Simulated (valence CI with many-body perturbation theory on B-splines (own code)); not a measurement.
Fl48+ in brief

Calculated by configuration interaction combined with many-body perturbation theory (CI+MBPT): six valence electrons over a frozen Dirac-Fock core [Kr] 4d10 4f14, a basis of 9 s, 9 p, 8 d, 6 f, 3 g, 1 h functions for each j, with the one-electron correlation potential Σ1 (screened to all orders), the two-electron term Σ2, the three-electron term Σ3, Breit, model QED; selected single and double excitations, second order for the rest, scaled by the run's own slope (own B-spline code, finite nucleus).

The last digits are not significant, and no measured levels were compared; by estimate large intervals hold to a few tenths of a per cent, small ones and those within an open d or f shell to about a per cent. The list stops below the first excitations out of the core. The start configuration was taken from a lighter ion of the sequence.

Levels are named by their leading jj configuration (3d3/2^4 stands for four electrons in 3d with j = 3/2), which in mixed levels can hold well under half, so a name can repeat and another be missing.

Rates and lifetimes use the calculated energies. Strong lines usually hold to 10 to 20 %, long lifetimes can be off by a factor of two.

**Question.** What is the ground level?

**Answer.** (5s^2 5p1/2^2 5p3/2^2) J=2, composition 67 % 5s2.5p4 3P + 32 % 5s2.5p4 1D, g = 1.333.

**Question.** Among levels below 3108700 cm⁻¹, which E1 lines absorb most strongly from the ground level?

**Answer.** to (5s^2 5p1/2^2 5p3/2 5d5/2) J=3 at 5.204 nm, f = 0.972; to (5s^2 5p1/2^2 5p3/2 5d5/2) J=2 at 5.406 nm, f = 0.268; to (5s^2 5p1/2^2 5p3/2 5d3/2) J=1 at 6.950 nm, f = 0.0311.

**Question.** What are the static dipole polarisabilities of the lowest levels?

**Answer.** (5s^2 5p1/2^2 5p3/2^2) J=2 0.0397; (5s^2 5p1/2^2 5p3/2^2) J=0 0.0396 bohr³, of which the core gives 0.00708.

**Question.** Where does the other parity begin?

**Answer.** At (5s^2 5p1/2^2 5p3/2 5d3/2) J=2, 1410700 cm⁻¹.

**Question.** Name the longest-lived excited levels whose lifetime is computed, and their main decay.

**Answer.** (5s^2 5p1/2^2 5p3/2 5d3/2) J=0 at 1430000 cm⁻¹ lives 53.3 s, mostly by E2 to (5s^2 5p1/2^2 5p3/2 5d3/2) J=2; (5s^2 5p1/2^2 5p3/2^2) J=0 at 65024 cm⁻¹ lives 164 ms, mostly by E2 to (5s^2 5p1/2^2 5p3/2^2) J=2; (5s^2 5p1/2^2 5p3/2 5d5/2) J=4 at 1814400 cm⁻¹ lives 1.60 μs, mostly by M1 to (5s^2 5p1/2^2 5p3/2 5d3/2) J=3.

**Question.** What is the ionisation energy?

**Answer.** 2078 eV.

**Question.** How well does LS coupling describe the low levels?

**Answer.** Among the lowest 14 levels the leading LS term, summed over configurations, holds 52 % on average. For single configurations the figures are 52 % in LS and 99 % in jj coupling. Terms mix most in the J = 3 level at 1440800 cm⁻¹, where the leading one holds 28 %.

The run behind this took 8.3 min on one thread of Intel Xeon at 2.3 GHz. The host was shared, so the time is rough.
